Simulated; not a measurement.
Se2+, 32 electrons, occupied as [Ar] 3d10 4s1.5 4p2 4f0.5 (fractional occupations, a model configuration).

Method: scalar-relativistic Kohn-Sham, PBE, spin-unpolarised, spherical densities, point nucleus; computed with a radial shooting solver on a logarithmic mesh with Libxc functionals.

Energy parts (eV):
part                       energy
total                  -66074.266
kinetic                 67426.480
electron-nucleus      -158436.940
Hartree                 27303.179
exchange-correlation    -2366.986

Orbitals (lengths in bohr, moments of r in powers of bohr; r(max) is where P^2 peaks):
[
 {"orbital": "1s", "occ.": "2", "eigenvalue (eV)": "-12533.51", "<r^4>": "0.00001763", "r(max)": "0.02880"},
 {"orbital": "2s", "occ.": "2", "eigenvalue (eV)": "-1635.164", "<r^4>": "0.003545", "r(max)": "0.1645"},
 {"orbital": "2p", "occ.": "6", "eigenvalue (eV)": "-1441.623", "<r^4>": "0.002580", "r(max)": "0.1317"},
 {"orbital": "3s", "occ.": "2", "eigenvalue (eV)": "-241.2658", "<r^4>": "0.2291", "r(max)": "0.5022"},
 {"orbital": "3p", "occ.": "6", "eigenvalue (eV)": "-180.7177", "<r^4>": "0.2823", "r(max)": "0.5003"},
 {"orbital": "3d", "occ.": "10", "eigenvalue (eV)": "-80.7641", "<r^4>": "0.5305", "r(max)": "0.4525"},
 {"orbital": "4s", "occ.": "1.5", "eigenvalue (eV)": "-41.3261", "<r^4>": "15.05", "r(max)": "1.458"},
 {"orbital": "4p", "occ.": "2", "eigenvalue (eV)": "-28.7546", "<r^4>": "28.73", "r(max)": "1.663"},
 {"orbital": "4d", "occ.": "0", "eigenvalue (eV)": "-12.9955", "<r^4>": "176.2", "r(max)": "2.433"},
 {"orbital": "4f", "occ.": "0.5", "eigenvalue (eV)": "-5.5852", "<r^4>": "2688", "r(max)": "5.603"},
 {"orbital": "5s", "occ.": "0", "eigenvalue (eV)": "-13.0989", "<r^4>": "486.3", "r(max)": "3.707"},
 {"orbital": "5p", "occ.": "0", "eigenvalue (eV)": "-10.0811", "<r^4>": "986.4", "r(max)": "4.480"}
]

The highest occupied level is 4f at -5.585 eV. The configuration is held as typed, so some empty levels lie below it. The density falls to 0.001 e/bohr^3 at r = 3.65 bohr.

The calculation behind this took 0.14 s (wall time) on one thread of Intel Xeon Platinum 8375C. The host was shared with other jobs, which can slow a run.
